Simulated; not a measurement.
The numbers below are computed, except where a source is named.
Species: Rh I. Configuration: [Kr] 4d8 5s1.

Level of theory: Dirac Kohn-Sham, Wu-Cohen GGA, spin-unpolarised, spherical densities, point nucleus; open shells fill j = l - 1/2 first (a radial shooting solver on a logarithmic mesh with Libxc functionals).

Energy parts (eV):
total: -130189.262
kinetic: 135728.658
electron-nucleus: -315216.335
Hartree: 53056.894
exchange-correlation: -3758.479

Orbitals (lengths in bohr, moments of r in powers of bohr; r(90%) holds 90 % of the orbital's charge):
[
 {"orbital": "1s1/2", "occ.": "2", "eigenvalue (eV)": "-23022.81", "<r>": "0.03263", "<r^4>": "5.369e-06", "r(90%)": "0.0585", "small-component weight": "2.71e-02"},
 {"orbital": "2s1/2", "occ.": "2", "eigenvalue (eV)": "-3336.850", "<r>": "0.1416", "<r^4>": "0.0009684", "r(90%)": "0.219", "small-component weight": "5.62e-03"},
 {"orbital": "2p1/2", "occ.": "2", "eigenvalue (eV)": "-3090.180", "<r>": "0.1203", "<r^4>": "0.0006351", "r(90%)": "0.197", "small-component weight": "5.63e-03"},
 {"orbital": "2p3/2", "occ.": "4", "eigenvalue (eV)": "-2945.541", "<r>": "0.1252", "<r^4>": "0.0007234", "r(90%)": "0.204", "small-component weight": "5.42e-03"},
 {"orbital": "3s1/2", "occ.": "2", "eigenvalue (eV)": "-596.0542", "<r>": "0.3906", "<r^4>": "0.04705", "r(90%)": "0.576", "small-component weight": "1.55e-03"},
 {"orbital": "3p1/2", "occ.": "2", "eigenvalue (eV)": "-499.4532", "<r>": "0.3832", "<r^4>": "0.04734", "r(90%)": "0.578", "small-component weight": "1.50e-03"},
 {"orbital": "3p3/2", "occ.": "4", "eigenvalue (eV)": "-474.5732", "<r>": "0.3939", "<r^4>": "0.05261", "r(90%)": "0.594", "small-component weight": "1.44e-03"},
 {"orbital": "3d3/2", "occ.": "4", "eigenvalue (eV)": "-303.2863", "<r>": "0.3684", "<r^4>": "0.05007", "r(90%)": "0.586", "small-component weight": "1.33e-03"},
 {"orbital": "3d5/2", "occ.": "6", "eigenvalue (eV)": "-298.3798", "<r>": "0.3719", "<r^4>": "0.05178", "r(90%)": "0.591", "small-component weight": "1.31e-03"},
 {"orbital": "4s1/2", "occ.": "2", "eigenvalue (eV)": "-82.3719", "<r>": "0.9799", "<r^4>": "1.799", "r(90%)": "1.43", "small-component weight": "3.79e-04"},
 {"orbital": "4p1/2", "occ.": "2", "eigenvalue (eV)": "-53.0222", "<r>": "1.060", "<r^4>": "2.662", "r(90%)": "1.57", "small-component weight": "3.25e-04"},
 {"orbital": "4p3/2", "occ.": "4", "eigenvalue (eV)": "-49.1028", "<r>": "1.092", "<r^4>": "3.008", "r(90%)": "1.62", "small-component weight": "3.09e-04"},
 {"orbital": "4d3/2", "occ.": "4", "eigenvalue (eV)": "-6.1534", "<r>": "1.578", "<r^4>": "22.54", "r(90%)": "2.59", "small-component weight": "1.65e-04"},
 {"orbital": "4d5/2", "occ.": "4", "eigenvalue (eV)": "-5.7615", "<r>": "1.606", "<r^4>": "24.60", "r(90%)": "2.64", "small-component weight": "1.61e-04"},
 {"orbital": "5s1/2", "occ.": "1", "eigenvalue (eV)": "-4.3099", "<r>": "3.264", "<r^4>": "267.3", "r(90%)": "4.98", "small-component weight": "3.50e-05"},
 {"orbital": "5p1/2", "occ.": "0", "eigenvalue (eV)": "-0.8449", "<r>": "5.168", "<r^4>": "2216", "r(90%)": "8.37", "small-component weight": "1.33e-05"}
]

The highest occupied level is 5s1/2 at -4.310 eV. Summed over all electrons, <r^2> = 51.22 bohr^2, which gives a Langevin (diamagnetic) susceptibility term of -40.6 x 10^-6 cm^3/mol.

The run behind this took 0.21 s of wall time on one thread of Intel Xeon Platinum 8259CL. The host was shared with other jobs, which can slow a run.
